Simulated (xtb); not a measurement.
xtb input (GFN2-xTB):

```bash
xtb mol.xyz --gfn 2 --ohess tight --chrg 1 --uhf 1
```
mol.xyz:
```
2

Cu    -0.49724360    -0.38337728    -0.58017169
F      0.42497939     0.37523647     0.65546034
```

Output:

```
           -------------------------------------------------
          |                Calculation Setup                |
           -------------------------------------------------

           -------------------------------------------------
          |                 G F N 2 - x T B                 |
           -------------------------------------------------

        Reference                      10.1021/acs.jctc.8b01176
      * Hamiltonian:
        H0-scaling (s, p, d)           1.850000    2.230000    2.230000
        zeta-weighting                 0.500000
      * Dispersion:
        s8                             2.700000
        a1                             0.520000
        a2                             5.000000
        s9                             5.000000
      * Repulsion:
        kExp                           1.500000    1.000000
        rExp                           1.000000
      * Coulomb:
        alpha                          2.000000
        third order                    shell-resolved
        anisotropic                    true
        a3                             3.000000
        a5                             4.000000
        cn-shift                       1.200000
        cn-exp                         4.000000
        max-rad                        5.000000

          ...................................................
          :                      SETUP                      :
          :.................................................:
          :  # basis functions                  14          :
          :  # atomic orbitals                  13          :
          :  # shells                            5          :
          :  # electrons                        17          :
          :  max. iterations                   250          :
          :  Hamiltonian                  GFN2-xTB          :
          :  restarted?                      false          :
          :  GBSA solvation                  false          :
          :  PC potential                    false          :
          :  electronic temp.          300.0000000     K    :
          :  accuracy                    1.0000000          :
          :  -> integral cutoff          0.2500000E+02      :
          :  -> integral neglect         0.1000000E-07      :
          :  -> SCF convergence          0.1000000E-05 Eh   :
          :  -> wf. convergence          0.1000000E-03 e    :
          :  Broyden damping             0.4000000          :
          :  net charge                          1          :
          :  unpaired electrons                  1          :
          ...................................................

 iter      E             dE          RMSdq      gap      omega  full diag
   1     -8.0244488 -0.802445E+01  0.807E+00    7.16       0.0  T
   2     -7.9806389  0.438098E-01  0.769E+00    6.42       1.0  T
   3     -8.0500241 -0.693852E-01  0.461E+00    7.16       1.0  T
   4     -8.0609215 -0.108975E-01  0.165E+00    6.92       1.0  T
   5     -8.0550136  0.590798E-02  0.220E+00    6.96       1.0  T
   6     -8.0612891 -0.627557E-02  0.147E+00    6.95       1.0  T
[...]
Topologies differ in total number of bonds
Writing topology from bond orders to xtbtopo.mol

molecular dipole:
                 x           y           z       tot (Debye)
 q only:       -1.237      -0.969      -1.495
   full:       -1.628      -1.291      -2.019       7.365
molecular quadrupole (traceless):
                xx          xy          yy          xz          yz          zz
 q only:        0.087       1.050      -0.506       1.554       1.170       0.419
  q+dip:        0.071       1.632      -0.809       2.454       1.871       0.738
Molecule has the following symmetry elements: (Cinf) (sigma)
It seems to be the Cinfv point group
   full:        0.096       1.498      -0.730       2.235       1.692       0.634

           -------------------------------------------------
          |                Geometry Summary                 |
           -------------------------------------------------

      molecular mass/u    :       82.5444431
   center of mass at/Å    :       -0.2849872      -0.2087740      -0.2957777
  moments of inertia/u·Å² :        0.1788349E-13   0.4318654E+02   0.4318654E+02
rotational constants/cm⁻¹ :        0.9426364E+15   0.3903446E+00   0.3903446E+00

 * 1 selected distances

     #   Z          #   Z                                           value/Å
     0   0          0   0                                         0.0000000 (max)

 * 0 distinct bonds (by element types)

   Z      Z             #   av. dist./Å        max./Å        min./Å

           -------------------------------------------------
          |               Frequency Printout                |
           -------------------------------------------------
 vibrational frequencies (cm⁻¹)
eigval :        0.00     0.00     0.00     0.00     0.00   483.66
 reduced masses (amu)
   1: 29.25   2: 29.25   3: 53.29   4: 53.29   5: 53.29   6: 29.25
 IR intensities (km·mol⁻¹)
   1: 26.07   2: 26.07   3: 11.81   4: 11.81   5: 11.81   6:  2.01
 Raman intensities (Ä⁴*amu⁻¹)
   1:  0.00   2:  0.00   3:  0.00   4:  0.00   5:  0.00   6:  0.00
 output can be read by thermo (or use thermo option).
 writing <g98.out> molden fake output.
 recommended (thermochemical) frequency scaling factor: 1.0
           -------------------------------------------------
          |             Thermodynamic Functions             |
           -------------------------------------------------

cin symmetry found (for desy threshold:  0.10E+00) used in thermo

          ...................................................
          :                      SETUP                      :
          :.................................................:
          :  # frequencies                           1      :
          :  # imaginary freq.                       0      :
          :  linear?                              true      :
          :  only rotor calc.                    false      :
          :  symmetry                              cin      :
          :  rotational number                       1      :
          :  scaling factor                  1.0000000      :
          :  rotor cutoff                   50.0000000 cm⁻¹ :
          :  imag. cutoff                  -20.0000000 cm⁻¹ :
          :.................................................:

    mode    ω/cm⁻¹     T·S(HO)/kcal·mol⁻¹    T·S(FR)/kcal·mol⁻¹   T·S(vib)
   ------------------------------------------------------------------------
   ------------------------------------------------------------------------

   temp. (K)  partition function   enthalpy   heat capacity  entropy
                                   cal/mol     cal/K/mol   cal/K/mol   J/K/mol
 298.15  VIB   1.11                  148.397      1.286      0.700
         ROT   531.                  592.502      1.987     14.456
         INT   588.                  740.898      3.274     15.157
         TR   0.726E+27             1481.254      4.968     39.128
         TOT                        2222.1521     8.2417    54.2852   227.1291

       T/K    H(0)-H(T)+PV         H(T)/Eh          T*S/Eh         G(T)/Eh
   ------------------------------------------------------------------------
    298.15    0.354122E-02    0.464307E-02    0.257926E-01   -0.211496E-01
   ------------------------------------------------------------------------

         :::::::::::::::::::::::::::::::::::::::::::::::::::::
         ::                  THERMODYNAMIC                  ::
         :::::::::::::::::::::::::::::::::::::::::::::::::::::
         :: total free energy          -8.084022929092 Eh   ::
         ::.................................................::
         :: total energy               -8.062873366342 Eh   ::
         :: zero point energy           0.001101847854 Eh   ::
Note: The following floating-point exceptions are signalling: IEEE_DENORMAL
normal termination of xtb
         :: G(RRHO) w/o ZPVE           -0.022251410604 Eh   ::
         :: G(RRHO) contrib.           -0.021149562750 Eh   ::
         :::::::::::::::::::::::::::::::::::::::::::::::::::::

optimized geometry written to: xtbopt.xyz

           -------------------------------------------------
          | TOTAL ENERGY               -8.062873366342 Eh   |
          | TOTAL ENTHALPY             -8.058230293697 Eh   |
          | TOTAL FREE ENERGY          -8.084022929092 Eh   |
          | GRADIENT NORM               0.000127744382 Eh/α |
          | HOMO-LUMO GAP               6.910393283475 eV   |
           -------------------------------------------------

------------------------------------------------------------------------
------------------------------------------------------------------------
 total:
 SCF:
 ANC optimizer:
 analytical hessian:
```
